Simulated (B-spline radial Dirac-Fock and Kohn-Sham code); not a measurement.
Run log: Ra

ΔSCF core binding energies without Breit or QED terms, calculated with a radial B-spline solver. Keys: rel is the Hamiltonian (dirac, or spin-free x2c and nr, where L3 and M5 stand for the whole 2p and 3d shells), method is hf or an exchange,correlation pair (spin-unpolarised, also for the hole states), nuc the nuclear model, radius_factor scales its radius, rmax is the box in bohr, h the logarithmic mesh step, order the B-spline order, points the quadrature points per cell, c_factor scales the speed of light, and damp, ndamp, maxit and tol steer the iteration. The run stops when the commutator error falls below 10·tol·max(1, Z/10), or the numerical noise floor, and the energy has settled to about 1e-8 Ha; the virial ratio is −V/T.

Input (task.json):

```json
{"items": [{"Z": 88, "q": 0, "cfg": [[1, 0, 2], [2, 0, 2], [2, 1, 6], [3, 0, 2], [3, 1, 6], [3, 2, 10], [4, 0, 2], [4, 1, 6], [4, 2, 10], [4, 3, 14], [5, 0, 2], [5, 1, 6], [5, 2, 10], [6, 0, 2], [6, 1, 6], [7, 0, 2]], "A": 226, "rrms": 5.7211, "do": "settings", "holes": ["K", "L3", "M5"],
  "settings": [{"rel": "dirac", "method": "hf", "nuc": "fermi", "radius_factor": 1.0, "rmax": 1.0, "h": 0.3, "order": 8, "points": 10, "c_factor": 1.0, "maxit": 86, "damp": 0.5, "ndamp": 3, "tol": 1e-08}]}]}
```

Command: `python xray2_run.py task.json out`

Ground-state iterations:

```
iter   energy (Ha)        error
   1   -24408.73095478  3.27e+00
   2   -24426.21370041  8.00e-01
   3   -24431.71343852  1.85e-01
   4   -24432.00882404  4.31e-02
   5   -24432.02137874  2.38e-02
   6   -24432.02613031  6.82e-04
   7   -24432.02613418  3.65e-05
   8   -24432.02613419  7.46e-07
```

The ground state converged in 8 iterations, with total energy -24432.02613 Ha, virial ratio 1.77266 and highest orbital energy 2292.58 eV. ΔSCF binding energies: K (1s) 103801.5 eV, L3 (2p3/2) 14823.0 eV, M5 (3d5/2) 2515.9 eV.

Q: One setting is unsound. Which, and why?

A: rmax squeezes the outer orbitals. With the default settings (Dirac Hartree-Fock): The ground state converged in 11 iterations, with total energy -25027.90534 Ha, virial ratio 1.83614 and highest orbital energy -4.52 eV. ΔSCF binding energies: K (1s) 104546.6 eV, L3 (2p3/2) 15502.0 eV, M5 (3d5/2) 3119.9 eV.
